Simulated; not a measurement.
Reactions of C₂HF₃Hf, SMILES `C#[C][Hf]([F])([F])[F]`.

Isolated molecules relaxed with PBE0-D4/def2-TZVP; ΔE leaves out vibrations. CBS: MP2 limit from def2 TZ/QZ plus the TZ coupled-cluster correction, frozen cores. This one scheme is used for every species. def2 core potentials past Kr. For Hf outer-core shells are correlated without core-valence functions, which leaves a few kJ/mol of doubt a bond. Each species was taken in one conformer, which may not be the lowest. Close contacts that the SMILES don't draw, and that count in the energies: H···Hf 2.70 Å in `C[S][Hf]([F])([F])[F]`.

Order these by ΔE at CCSD(T)/CBS, lowest first. (Estimate.)
A. `C#[C][Hf]([F])([F])[F]` + `N=C=O` → `O=C=[N][Hf]([F])([F])[F]` + acetylene
B. `C#[C][Hf]([F])([F])[F]` + `[F][AlH2]` → `[F][Hf]([F])([F])[F]` + `C#[C][AlH2]`
C. `C#[C][Hf]([F])([F])[F]` + dimethylamine → `C[N](C)[Hf]([F])([F])[F]` + acetylene
D. `C#[C][Hf]([F])([F])[F]` + H₂S → `[F][Hf]([F])([F])[SH]` + acetylene
E. `C#[C][Hf]([F])([F])[F]` + `CC[SiH2]N` → `[NH2][Hf]([F])([F])[F]` + `C#C[SiH2]CC`
F. `C#[C][Hf]([F])([F])[F]` + H–F → `[F][Hf]([F])([F])[F]` + acetylene
G. `C#[C][Hf]([F])([F])[F]` + `CSC#N` → `C[S][Hf]([F])([F])[F]` + `C#CC#N`

F (-1.44 eV), A (-1.05 eV), G (-0.70 eV), D (-0.58 eV), C (-0.40 eV), E (-0.29 eV), B (-0.16 eV).

Largest T1 diagnostic: 0.018, for `N=C=O`.

Wall-clock times of runs on species here: PBE0-D4/def2-TZVP vibrational analysis (16 runs), 1.2 s to 4.4 min each. They ran on 2 to 4 threads of various AMD EPYC and Arm Neoverse processors (where recorded), plus one NVIDIA H100 GPU for one of the runs. Some shared hosts and GPUs; development build.
